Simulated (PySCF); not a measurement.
Stepwise substitution at one centre (B CH3-H). All species are isolated molecules in the gas phase. Strings in code marks are SMILES.

Level of theory: PBE-D3(BJ)/def2-TZVP in PySCF. Delta-SCF ions had no search for a lower state. Excitations are Tamm–Dancoff values on a coarser integration grid. The basis has no diffuse functions, so Rydberg states are missing or too high.

```json
[
 {"species": "0 of 3 CH3 replaced by H", "vertical ionisation energy (Delta-SCF) (eV)": "–", "S1 excitation (TDA) (eV)": "6.10", "T1 excitation (TDA) (eV)": "___", "S1 oscillator strength": "0.000", "dipole moment (D)": "0.02"},
 {"species": "1 of 3 CH3 replaced by H", "vertical ionisation energy (Delta-SCF) (eV)": "10.68", "S1 excitation (TDA) (eV)": "5.76", "T1 excitation (TDA) (eV)": "5.17", "S1 oscillator strength": "___", "dipole moment (D)": "0.46"},
 {"species": "2 of 3 CH3 replaced by H (`BC`)", "vertical ionisation energy (Delta-SCF) (eV)": "11.31", "S1 excitation (TDA) (eV)": "5.49", "T1 excitation (TDA) (eV)": "4.81", "S1 oscillator strength": "___", "dipole moment (D)": "0.80"},
 {"species": "3 of 3 CH3 replaced by H (`B`)", "vertical ionisation energy (Delta-SCF) (eV)": "___", "S1 excitation (TDA) (eV)": "–", "T1 excitation (TDA) (eV)": "–", "S1 oscillator strength": "–", "dipole moment (D)": "0.00"}
]
```

Task: Fill in the missing entries.

Result: 
- 0 of 3 CH3 replaced by H, T1 excitation (TDA) (eV): 5.55
- 1 of 3 CH3 replaced by H, S1 oscillator strength: 0.002
- 2 of 3 CH3 replaced by H (`BC`), S1 oscillator strength: 0.001
- 3 of 3 CH3 replaced by H (`B`), vertical ionisation energy (Delta-SCF) (eV): 12.86
